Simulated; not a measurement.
Species: CH3BCl, charge 0, doublet. CH3BCl (SMILES [CH2]BCl, doublet).
B3LYP-D3(BJ)/def2-TZVP minimum from the program:
```xyz
6

B     -0.7016    -0.3531    -0.2127
H     -1.3903    -1.2829     0.0511
Cl     0.7939    -0.1806     0.7106
C     -1.0413     0.6673    -1.2807
H     -1.9479     0.6025    -1.8727
H     -0.4018     1.5126    -1.5109
```
Charge 0, spin multiplicity 2.

Total energies in aug-cc-pV(D+d)Z, 17 correlated electrons, 7 frozen orbitals. Open shells are spin-unrestricted; no spin-orbit coupling. Correlated methods leave the cores frozen. No relativity.

```
method    program  energy (Eh)  minus CCSDT(Q) (mEh)
--------  -------  -----------  --------------------
HF        unnamed   -523.81839                407.30
MP2       unnamed   -524.16994                 55.76
CCSD      unnamed   -524.21171                 13.99
CCSD(T)   unnamed   -524.22379                  1.91
CCSDT(Q)  unnamed   -524.22569                  0.00
```

Rough core times of the program's runs on a shared machine: CCSD(T) 20 s, CCSDT(Q) 60 min.
